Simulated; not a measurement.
A set of 12 reactions (redistribution), with CCSD(T)/CBS values in kJ/mol:

| reaction | ΔE |
| --- | --- |
| `[NH2][AlH][CH]1CC1` + `BC=O` → `[NH2][AlH][CH]=O` + `BC1CC1` | -19.3 |
| `O=BCl` + `[OH][Zr]([OH])([OH])[Br]` → `O=BO` + `[OH][Zr]([OH])([Cl])[Br]` | -62.0 |
| `FB(F)[SeH]` + `CO[SiH2]OC(C)=O` → `CC(=O)OB(F)F` + `CO[SiH2][SeH]` | 0.8 |
| `BC([SiH3])BCl` + `C[B](F)[GeH3]` → `CB(F)BCl` + `B[CH]([SiH3])[GeH3]` | 46.9 |
| `F[SiH2][AlH2]` + `F/C=C1/C[SiH2]1` → `[AlH2]/[CH]=C1/C[SiH2]1` + `F[SiH2]F` | -249.7 |
| `[CH3][Al]([SiH3])[CH2]O` + `[AlH2][BH]Cl` → `[CH3][Al]([AlH2])[SiH3]` + `OCBCl` | -59.1 |
| `FB([SiH3])C[SiH3]` + `[F][GeH3]` → `[SiH3][GeH3]` + `FB(F)C[SiH3]` | -148.2 |
| `[OH][Y]([Cl])[Cl]` + `C[CH2][Ge][F]` → `[OH][Y]([F])[Cl]` + `C[CH2][Ge][Cl]` | -13.4 |
| `[CH3][Al]([F])[SiH2]F` + `CNP` → `F[SiH2]NP` + `[CH3][Al]([CH3])[F]` | -171.6 |
| `N[Si](Cl)(Cl)Cl` + `CC(C)O[SiH3]` → `N[SiH](Cl)Cl` + `CC(C)O[SiH2]Cl` | -18.9 |
| `[SiH3][AlH][Br]` + `BC(F)F` → `F[CH](F)[AlH][SiH3]` + `BBr` | 92.2 |
| `ClBCl` + `C=C[SiH](O)[SiH](O)O` → `OB(Cl)Cl` + `C=C[SiH2][SiH](O)O` | -39.0 |

Program: an electronic-structure code. Geometries: PBE0-D4/def2-TZVP. ΔE: electronic, gas phase. CBS: MP2 limit from def2 TZ/QZ plus the TZ coupled-cluster correction, frozen cores. This one scheme is used for every species. Double bonds are as drawn, so ΔE can hold a change between cis and trans. Functionals use def2-TZVPP. B3LYP here is the variant with VWN-RPA as its local correlation; programs differ in this. Elements past krypton have def2 core potentials. For Br, Ge, Se, Y, Zr outer-core shells are correlated without core-valence functions, which leaves a few kJ/mol of doubt a bond. Scalar relativity is left out up to krypton. Each species was taken in one conformer, which may not be the lowest. Close contacts that the SMILES don't draw, and that count in the energies: Al···F 1.99 Å in `F[CH](F)[AlH][SiH3]`.

(1) Give the mean, mean absolute and largest difference (level minus CCSD(T)/CBS, kJ/mol) for: PBE-D4, r2SCAN-D4, PBE0-D4, B3LYP-D4, ωB97X-V, ωB97M-V, B2PLYP, r2SCAN, PBE0, B3LYP, MP2/def2-TZVPP, SCS-MP2/def2-TZVPP, CCSD/def2-TZVPP, CCSD/CBS(def2). (Best estimate.)

The largest T1 diagnostic in the set is 0.021, for `BC=O` (customary mark 0.02).

CCSD(T)/CBS is a level of theory with its own doubt, and the functionals carry their triple-zeta basis error, so these figures describe this set and don't rank the functionals.

## Answers

(1) Computed: 
```csv
level,mean,mean absolute,largest
PBE-D4,4.1,11.2,40.6
r2SCAN-D4,0.9,5.3,16.3
PBE0-D4,2.5,8.2,29.7
B3LYP-D4,1.7,3.8,15.8
ωB97X-V,3.5,4.4,20.4
ωB97M-V,1.0,2.8,7.9
B2PLYP,0.8,1.5,5.9
r2SCAN,0.9,5.5,17.2
PBE0,2.6,8.6,32.6
B3LYP,2.0,4.5,21.1
MP2/def2-TZVPP,-1.2,3.5,-15.7
SCS-MP2/def2-TZVPP,0.3,3.3,-9.0
CCSD/def2-TZVPP,0.6,2.8,7.0
CCSD/CBS(def2),0.0,1.8,7.8
```

Wall-clock times of runs on species here (3 to 15 atoms): PBE-D4/def2-TZVPP single point (48 runs), 0.55 to 11 s each on 2 to 4 threads, plus one NVIDIA H100 GPU for 4 of the runs; B3LYP-D4/def2-TZVPP single point (48 runs), 0.75 to 13 s each on 2 to 4 threads, plus one NVIDIA H100 GPU for 4 of the runs; B97M-V/def2-TZVPP single point (34 runs), 1.4 to 16 s each on 2 to 4 threads; wB97X-V/def2-TZVPP single point (48 runs), 1.4 to 13 s each on 2 to 4 threads, plus one NVIDIA H100 GPU for 4 of the runs; PBE0-D4/def2-TZVP relaxation (48 runs), 2.6 s to 5.4 min each on 2 to 4 threads, plus one NVIDIA H100 GPU for 4 of the runs; PBE0-D4/def2-TZVP vibrational analysis (34 runs), 4.1 s to 4.1 min each on 2 to 4 threads. They ran on various AMD EPYC, Arm Neoverse and Intel Xeon processors (where recorded). Some hosts and some GPUs were shared, and the program was a development build.
